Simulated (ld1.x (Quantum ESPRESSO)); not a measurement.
# Building the TM potential for Ru (Z = 44) (LDA (PZ), fully relativistic).

Input for ld1.x (Quantum ESPRESSO) 7.5:

```
&input
   title='Ru', zed=44., rel=2, dft='PZ', iswitch=3,
   config='[Kr] 4d7 5s0.5 5p0.5', rel_dist='average',
   nld=5, rlderiv=1.40, eminld=-8.0, emaxld=5.0, deld=0.04
 /
 &inputp
   pseudotype=2, tm=.true., lloc=0,
   nlcc=.false.,
   file_pseudopw='Ru.UPF', file_wfcaegen='ae.wfc', file_wfcncgen='nc.wfc', file_beta='beta', file_chi='chi'
 /
3
4P  2  1   6.00   0.00  1.25  1.25  0.0
4D  3  2   7.00   0.00  1.30  1.30  0.0
4S  1  0   2.00   0.00  1.20  1.20  0.0
 &test
   configts(1)='4s2 4p6 4d7 5s0.5 5p0.5'
 /
```

Command:

```bash
ld1.x < Ru.in > Ru.out
```

The program printed (shortened: banner, matrices, multipoles, cross overlaps and the repeated all-electron block are left out):

```
Program LD1 v.7.5
     --------------------------- All-electron run ----------------------------

     Ru
     dirac relativistic calculation

     atomic number is 44.00
     dft =PZ   lsd =0 sic =0 latt =0  beta=0.20 tr2=1.0E-14
     Exchange-correlation= PZ
                           (   1   1   0   0   0   0   0)
     mesh =1233 r(mesh) = 101.06970 a.u. xmin = -7.00 dx = 0.01250
     1 Ry =  13.60569312 eV, c = 137.03599908

     n l j   nl                  e(Ry)          e(Ha)          e(eV)
     Spin orbit split results
     1 0 0.5 1S 1( 2.00)     -1609.4700      -804.7350    -21897.9548
     2 0 0.5 2S 1( 2.00)      -231.4681      -115.7340     -3149.2839
     2 1 0.5 2P 1( 2.00)      -214.0257      -107.0128     -2911.9680
     2 1 1.5 2P 1( 4.00)      -204.4184      -102.2092     -2781.2546
     3 0 0.5 3S 1( 2.00)       -40.7743       -20.3872      -554.7632
     3 1 0.5 3P 1( 2.00)       -34.0018       -17.0009      -462.6176
     3 1 1.5 3P 1( 4.00)       -32.3707       -16.1854      -440.4260
     4 0 0.5 4S 1( 2.00)        -5.6763        -2.8381       -77.2299
     4 1 0.5 4P 1( 2.00)        -3.6529        -1.8265       -49.7004
     4 1 1.5 4P 1( 4.00)        -3.4005        -1.7002       -46.2655
     3 2 1.5 3D 1( 4.00)       -20.3352       -10.1676      -276.6747
     3 2 2.5 3D 1( 6.00)       -20.0171       -10.0086      -272.3466
     4 2 1.5 4D 1( 2.80)        -0.4706        -0.2353        -6.4030
     4 2 2.5 4D 1( 4.20)        -0.4466        -0.2233        -6.0759
     5 0 0.5 5S 1( 0.50)        -0.3746        -0.1873        -5.0969
     5 1 0.5 5P 1( 0.17)        -0.1178        -0.0589        -1.6034
     5 1 1.5 5P 1( 0.33)        -0.1086        -0.0543        -1.4773
     Averaged results
     1 0     1S 1( 2.00)     -1609.4700      -804.7350    -21897.9548
     2 0     2S 1( 2.00)      -231.4681      -115.7340     -3149.2839
     2 1     2P 1( 6.00)      -207.6209      -103.8104     -2824.8257
     3 0     3S 1( 2.00)       -40.7743       -20.3872      -554.7632
     3 1     3P 1( 6.00)       -32.9144       -16.4572      -447.8232
     4 0     4S 1( 2.00)        -5.6763        -2.8381       -77.2299
     4 1     4P 1( 6.00)        -3.4846        -1.7423       -47.4105
     3 2     3D 1(10.00)       -20.1444       -10.0722      -274.0779
     4 2     4D 1( 7.00)        -0.4562        -0.2281        -6.2068
     5 0     5S 1( 0.50)        -0.3746        -0.1873        -5.0969
     5 1     5P 1( 0.50)        -0.1117        -0.0558        -1.5194

     final scf error:  3.3E-15 reached in  28 iterations

     Etot =   -9053.996549 Ry,   -4526.998274 Ha, -123185.898581 eV

     Ekin =    9419.202462 Ry,    4709.601231 Ha,  128154.778155 eV
     Encl =  -21909.367448 Ry,  -10954.683724 Ha, -298092.130015 eV
     Eh   =    3694.314832 Ry,    1847.157416 Ha,   50263.713901 eV
     Exc  =    -258.146394 Ry,    -129.073197 Ha,   -3512.260622 eV

     normalization and overlap integrals

     s(1S/1S) =  1.000000  <r> =   0.0335  <r2> =    0.0015  r(max) =   0.0216
     s(2S/2S) =  1.000000  <r> =   0.1455  <r2> =    0.0250  r(max) =   0.1229
     s(2P/2P) =  1.000000  <r> =   0.1237  <r2> =    0.0188  r(max) =   0.0957
     s(2P/2P) =  1.000000  <r> =   0.1285  <r2> =    0.0201  r(max) =   0.0993
     s(3S/3S) =  1.000000  <r> =   0.4032  <r2> =    0.1863  r(max) =   0.3600
     s(3P/3P) =  1.000000  <r> =   0.3962  <r2> =    0.1828  r(max) =   0.3467
     s(3P/3P) =  1.000000  <r> =   0.4069  <r2> =    0.1926  r(max) =   0.3600
     s(4S/4S) =  1.000000  <r> =   1.0178  <r2> =    1.1760  r(max) =   0.9078
     s(4P/4P) =  1.000000  <r> =   1.1062  <r2> =    1.4057  r(max) =   0.9664
     s(4P/4P) =  1.000000  <r> =   1.1381  <r2> =    1.4887  r(max) =   0.9909
     s(3D/3D) =  1.000000  <r> =   0.3824  <r2> =    0.1753  r(max) =   0.2984
     s(3D/3D) =  1.000000  <r> =   0.3859  <r2> =    0.1783  r(max) =   0.3022
     s(4D/4D) =  1.000000  <r> =   1.6755  <r2> =    3.5045  r(max) =   1.2102
     s(4D/4D) =  1.000000  <r> =   1.7030  <r2> =    3.6291  r(max) =   1.2255
     s(5S/5S) =  1.000000  <r> =   3.2961  <r2> =   12.5505  r(max) =   2.6934
     s(5P/5P) =  1.000000  <r> =   4.8137  <r2> =   27.5688  r(max) =   3.6815
     s(5P/5P) =  1.000000  <r> =   5.0047  <r2> =   29.7878  r(max) =   3.8221

     ------------------------ End of All-electron run ------------------------

     --------------------- Generating NC pseudopotential ---------------------

      Generating local pot.: lloc=0, matching radius rcloc =   1.2000

     Fully relativistic calculation: |psi|^2

     Wfc 4P LC norm =  0.99970124 SC norm =  0.00029719 missing  0.00000156

     Wfc 4P LC norm =  0.99971547 SC norm =  0.00027414 missing  0.00001039

     Wfc 4D LC norm =  0.99985347 SC norm =  0.00014562 missing  0.00000091

     Wfc 4D LC norm =  0.99985734 SC norm =  0.00012043 missing  0.00002224

      Wfc   4P  rcut= 1.241  Using Troullier-Martins method

      Wfc   4P  rcut= 1.241  Using Troullier-Martins method

      Wfc   4D  rcut= 1.304  Using Troullier-Martins method

      Wfc   4D  rcut= 1.304  Using Troullier-Martins method

     ------------------- End of pseudopotential generation -------------------

     Computing logarithmic derivative in   1.39735
     Computing logarithmic derivative in   1.39735
     Computing the partial wave expansion
       no projector for channel:   0
     R is outside the sphere for l=    1 j= 0.50
     R is outside the sphere for l=    1 j= 1.50
     R is outside the sphere for l=    2 j= 1.50
     R is outside the sphere for l=    2 j= 2.50

     ---------------------- Testing the pseudopotential ----------------------

     Ru
     dirac relativistic calculation

     atomic number is 44.00   valence charge is 16.00
     dft =PZ   lsd =0 sic =0 latt =0  beta=0.20 tr2=1.0E-14
     mesh =1233 r(mesh) = 101.06970 xmin = -7.00 dx = 0.01250

     n l  j  nl             e AE (Ry)       e PS (Ry)    De AE-PS (Ry)
     1 0 0.5 4S   1( 2.00)       -5.67630       -5.67635        0.00005
     2 1 0.5 4P   1( 2.00)       -3.65291       -3.65292        0.00001
     2 1 1.5 4P   1( 4.00)       -3.40045       -3.40052        0.00007
     3 2 1.5 4D   1( 2.80)       -0.47061       -0.47054       -0.00007
     3 2 2.5 4D   1( 4.20)       -0.44657       -0.44659        0.00002
     2 0 0.5 5S   1( 0.50)       -0.37462       -0.38626        0.01164  !
     3 1 0.5 5P   1( 0.17)       -0.11785       -0.11981        0.00196
     3 1 1.5 5P   1( 0.33)       -0.10858       -0.11154        0.00296

     eps = 7.2E-15  iter = 16

     Etot =   -9053.996549 Ry,   -4526.998274 Ha, -123185.898581 eV
     Etotps =  -189.081263 Ry,     -94.540632 Ha,   -2572.581643 eV

     Ekin =      65.755585 Ry,      32.877793 Ha,     894.650313 eV
     Encl =    -390.218896 Ry,    -195.109448 Ha,   -5309.198554 eV
     Ehrt =     159.438946 Ry,      79.719473 Ha,    2169.277375 eV
     Ecxc =     -19.413662 Ry,      -9.706831 Ha,    -264.136326 eV
     Epseu=      -4.643236 Ry,      -2.321618 Ha,     -63.174450 eV

     ---------------------- End of pseudopotential test ----------------------
```

Generation and configuration tests took about 2.4 s on one core of a shared server CPU.

Transferability test of the new file with ld1.x, input:

```
&input
   title='Ru', zed=44., rel=2, dft='PZ', iswitch=2,
   config='[Kr] 4d7 5s0.5 5p0.5', rel_dist='average'
 /
 &test
   file_pseudo='Ru.UPF', nconf=8,
   configts(1)='4s2 4p6 4d7 5s0.5 5p0.5',
   configts(2)='4s2 4p6 4d7 5s1 5p0',
   configts(3)='4s2 4p6 4d7 5s0 5p0',
   configts(4)='4s2 4p6 4d6 5s0 5p0',
   configts(5)='4s2 4p6 4d5 5s0 5p0',
   configts(6)='4s1 4p6 4d7 5s1 5p0',
   configts(7)='4s2 4p6 4d8 5s0 5p0',
   configts(8)='4s2 4p5 4d7 5s1 5p0'
 /
```

```bash
ld1.x < Ru.test.in > Ru.test.out
```

Pseudopotential blocks of its output, shortened (energy terms left out):

```
     ---------------------- Testing the pseudopotential ----------------------

     n l  j  nl             e AE (Ry)       e PS (Ry)    De AE-PS (Ry)
     1 0 0.5 4S   1( 2.00)       -5.67630       -5.67635        0.00005
     2 1 0.5 4P   1( 2.00)       -3.65291       -3.65292        0.00001
     2 1 1.5 4P   1( 4.00)       -3.40045       -3.40052        0.00007
     3 2 1.5 4D   1( 2.80)       -0.47061       -0.47054       -0.00007
     3 2 2.5 4D   1( 4.20)       -0.44657       -0.44659        0.00002
     2 0 0.5 5S   1( 0.50)       -0.37462       -0.38626        0.01164  !
     3 1 0.5 5P   1( 0.17)       -0.11785       -0.11981        0.00196
     3 1 1.5 5P   1( 0.33)       -0.10858       -0.11154        0.00296

     eps = 7.2E-15  iter = 16

     Etot =   -9053.996549 Ry,   -4526.998274 Ha, -123185.898581 eV
     Etotps =  -189.081263 Ry,     -94.540632 Ha,   -2572.581643 eV

     ---------------------- End of pseudopotential test ----------------------

          ---------------------- Testing the pseudopotential ----------------------

     n l  j  nl             e AE (Ry)       e PS (Ry)    De AE-PS (Ry)
     1 0 0.5 4S   1( 2.00)       -5.61536       -5.61394       -0.00142
     2 1 0.5 4P   1( 2.00)       -3.59160       -3.59024       -0.00136
     2 1 1.5 4P   1( 4.00)       -3.33902       -3.33777       -0.00126
     3 2 1.5 4D   1( 2.80)       -0.41156       -0.41055       -0.00101
     3 2 2.5 4D   1( 4.20)       -0.38773       -0.38683       -0.00090
     2 0 0.5 5S   1( 1.00)       -0.33210       -0.34285        0.01074  !
     3 1 0.5 5P   1( 0.00)       -0.08225       -0.08371        0.00146
     3 1 1.5 5P   1( 0.00)       -0.07349       -0.07588        0.00239

     eps = 7.3E-15  iter = 22

     Etot =   -9054.125899 Ry,   -4527.062950 Ha, -123187.658481 eV
     Etotps =  -189.215029 Ry,     -94.607514 Ha,   -2574.401616 eV
     dEtot_ae =      -0.129350 Ry
     dEtot_ps =      -0.133766 Ry,   Delta E=       0.004415 Ry

     ---------------------- End of pseudopotential test ----------------------

          ---------------------- Testing the pseudopotential ----------------------

     n l  j  nl             e AE (Ry)       e PS (Ry)    De AE-PS (Ry)
     1 0 0.5 4S   1( 2.00)       -6.16406       -6.17090        0.00685  !
     2 1 0.5 4P   1( 2.00)       -4.14210       -4.14866        0.00657  !
     2 1 1.5 4P   1( 4.00)       -3.89012       -3.89666        0.00654  !
     3 2 1.5 4D   1( 2.80)       -0.95583       -0.96136        0.00552  !
     3 2 2.5 4D   1( 4.20)       -0.93122       -0.93680        0.00558  !
     2 0 0.5 5S   1( 0.00)       -0.79589       -0.81414        0.01826  !
     3 1 0.5 5P   1( 0.00)       -0.47289       -0.47951        0.00662  !
     3 1 1.5 5P   1( 0.00)       -0.45568       -0.46448        0.00880  !

     eps = 8.5E-15  iter = 20

     Etot =   -9053.566241 Ry,   -4526.783121 Ha, -123180.043946 eV
     Etotps =  -188.641041 Ry,     -94.320521 Ha,   -2566.592116 eV
     dEtot_ae =       0.430308 Ry
     dEtot_ps =       0.440222 Ry,   Delta E=      -0.009914 Ry

     ---------------------- End of pseudopotential test ----------------------

          ---------------------- Testing the pseudopotential ----------------------

     n l  j  nl             e AE (Ry)       e PS (Ry)    De AE-PS (Ry)
     1 0 0.5 4S   1( 2.00)       -7.09683       -7.10315        0.00632  !
     2 1 0.5 4P   1( 2.00)       -5.06507       -5.07141        0.00634  !
     2 1 1.5 4P   1( 4.00)       -4.80961       -4.81603        0.00642  !
     3 2 1.5 4D   1( 2.40)       -1.80801       -1.81405        0.00604  !
     3 2 2.5 4D   1( 3.60)       -1.78037       -1.78650        0.00613  !
     2 0 0.5 5S   1( 0.00)       -1.42501       -1.45144        0.02644  !
     3 1 0.5 5P   1( 0.00)       -1.01901       -1.03022        0.01122  !
     3 1 1.5 5P   1( 0.00)       -0.99117       -1.00732        0.01615  !

     eps = 2.2E-15  iter = 14

     Etot =   -9052.211145 Ry,   -4526.105572 Ha, -123161.606919 eV
     Etotps =  -187.280033 Ry,     -93.640016 Ha,   -2548.074651 eV
     dEtot_ae =       1.785404 Ry
     dEtot_ps =       1.801231 Ry,   Delta E=      -0.015826 Ry

     ---------------------- End of pseudopotential test ----------------------

          ---------------------- Testing the pseudopotential ----------------------

     n l  j  nl             e AE (Ry)       e PS (Ry)    De AE-PS (Ry)
     1 0 0.5 4S   1( 2.00)       -8.16396       -8.16799        0.00403
     2 1 0.5 4P   1( 2.00)       -6.11746       -6.12193        0.00447
     2 1 1.5 4P   1( 4.00)       -5.85673       -5.86147        0.00474
     3 2 1.5 4D   1( 2.00)       -2.77893       -2.78431        0.00538  !
     3 2 2.5 4D   1( 3.00)       -2.74814       -2.75368        0.00554  !
     2 0 0.5 5S   1( 0.00)       -2.13356       -2.17019        0.03663  !
     3 1 0.5 5P   1( 0.00)       -1.65324       -1.67041        0.01718  !
     3 1 1.5 5P   1( 0.00)       -1.61466       -1.64117        0.02651  !

     eps = 7.0E-15  iter = 14

     Etot =   -9049.944021 Ry,   -4524.972010 Ha, -123130.761126 eV
     Etotps =  -185.007022 Ry,     -92.503511 Ha,   -2517.148766 eV
     dEtot_ae =       4.052528 Ry
     dEtot_ps =       4.074241 Ry,   Delta E=      -0.021713 Ry

     ---------------------- End of pseudopotential test ----------------------

          ---------------------- Testing the pseudopotential ----------------------

     n l  j  nl             e AE (Ry)       e PS (Ry)    De AE-PS (Ry)
     1 0 0.5 4S   1( 1.00)       -6.58518       -6.57898       -0.00621  !
     2 1 0.5 4P   1( 2.00)       -4.53861       -4.53249       -0.00612  !
     2 1 1.5 4P   1( 4.00)       -4.27773       -4.27178       -0.00594  !
     3 2 1.5 4D   1( 2.80)       -1.24385       -1.23991       -0.00394
     3 2 2.5 4D   1( 4.20)       -1.21539       -1.21163       -0.00376
     2 0 0.5 5S   1( 1.00)       -0.90254       -0.92161        0.01907  !
     3 1 0.5 5P   1( 0.00)       -0.54990       -0.55497        0.00507  !
     3 1 1.5 5P   1( 0.00)       -0.52975       -0.53840        0.00865  !

     eps = 2.6E-15  iter = 23

     Etot =   -9048.043086 Ry,   -4524.021543 Ha, -123104.897593 eV
     Etotps =  -183.135693 Ry,     -91.567846 Ha,   -2491.688033 eV
     dEtot_ae =       5.953463 Ry
     dEtot_ps =       5.945571 Ry,   Delta E=       0.007892 Ry

     ---------------------- End of pseudopotential test ----------------------

          ---------------------- Testing the pseudopotential ----------------------

     n l  j  nl             e AE (Ry)       e PS (Ry)    De AE-PS (Ry)
     1 0 0.5 4S   1( 2.00)       -5.41536       -5.42094        0.00558  !
     2 1 0.5 4P   1( 2.00)       -3.39778       -3.40294        0.00516  !
     2 1 1.5 4P   1( 4.00)       -3.14738       -3.15247        0.00509  !
     3 2 1.5 4D   1( 3.20)       -0.26267       -0.26658        0.00391
     3 2 2.5 4D   1( 4.80)       -0.24090       -0.24485        0.00395
     2 0 0.5 5S   1( 0.00)       -0.27099       -0.28259        0.01160  !
     3 1 0.5 5P   1( 0.00)       -0.04875       -0.05156        0.00282
     3 1 1.5 5P   1( 0.00)       -0.04225       -0.04559        0.00334

     eps = 3.1E-15  iter = 17

     Etot =   -9054.145653 Ry,   -4527.072827 Ha, -123187.927250 eV
     Etotps =  -189.225293 Ry,     -94.612646 Ha,   -2574.541264 eV
     dEtot_ae =      -0.149104 Ry
     dEtot_ps =      -0.144030 Ry,   Delta E=      -0.005075 Ry

     ---------------------- End of pseudopotential test ----------------------

          ---------------------- Testing the pseudopotential ----------------------

     n l  j  nl             e AE (Ry)       e PS (Ry)    De AE-PS (Ry)
     1 0 0.5 4S   1( 2.00)       -6.55451       -6.54853       -0.00599  !
     2 1 0.5 4P   1( 1.67)       -4.51227       -4.50654       -0.00573  !
     2 1 1.5 4P   1( 3.33)       -4.25297       -4.24754       -0.00543  !
     3 2 1.5 4D   1( 2.80)       -1.23100       -1.22778       -0.00322
     3 2 2.5 4D   1( 4.20)       -1.20297       -1.19993       -0.00304
     2 0 0.5 5S   1( 1.00)       -0.90293       -0.92151        0.01859  !
     3 1 0.5 5P   1( 0.00)       -0.55053       -0.55548        0.00495
     3 1 1.5 5P   1( 0.00)       -0.53035       -0.53874        0.00839  !

     eps = 8.2E-15  iter = 23

     Etot =   -9050.260897 Ry,   -4525.130448 Ha, -123135.072443 eV
     Etotps =  -185.353182 Ry,     -92.676591 Ha,   -2521.858520 eV
     dEtot_ae =       3.735652 Ry
     dEtot_ps =       3.728081 Ry,   Delta E=       0.007571 Ry

     ---------------------- End of pseudopotential test ----------------------
```
